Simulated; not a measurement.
Reaction (ligand exchange at the Si–O bond): `C[SiH](S)O[SiH3]` + H–F → `C[SiH](F)S` + `O[SiH3]`

Program: an electronic-structure code. Geometries: PBE0-D4/def2-TZVP. ΔE: electronic, gas phase. CCSD(T)/CBS is the MP2 limit (def2-TZVPP, def2-QZVPP) plus CCSD(T) − MP2 in def2-TZVPP, frozen cores. This one scheme is used for every species. Functionals use def2-TZVPP. One conformer a species, not always the lowest.

```csv
level,ΔE (kJ/mol)
PBE-D4,-23.3
r2SCAN,-28.2
CCSD/def2-TZVPP,-20.3
MP2/CBS(def2),-15.3
```

Task: What does CCSD(T)/CBS give? (An estimate is asked.)

Result: Computed: -17.8 kJ/mol. The listed levels differ from it by -5.5, -10.4, -2.5, 2.5 kJ/mol.

Largest T1 diagnostic among the species: 0.011.

In def2-TZVPP, CCSD(T) changes the Hartree–Fock value by +10.3 kJ/mol (the triples alone add +1.5 kJ/mol) and MP2 changes it by +12.8 kJ/mol. The D4 term adds +14.0 kJ/mol with B3LYP and +8.1 kJ/mol with PBE0; it sums over pairs of atoms, weighted by their polarisabilities, and B3LYP, whose exchange is more repulsive, gets the larger term.

B3LYP here is the variant with VWN-RPA as its local correlation; programs differ in this.

CCSD(T)/CBS has its own doubt, a few kJ/mol and more with outer-core shells, so smaller differences from it don't rank the levels.

Wall-clock times of runs on species here (2 to 9 atoms): CCSD(T)/def2-QZVPP single point, 0.75 s; PBE0-D4/def2-TZVP vibrational analysis (3 runs), 1.2 to 81 s each. They ran on 2 threads (processor not recorded). The program was a development build.
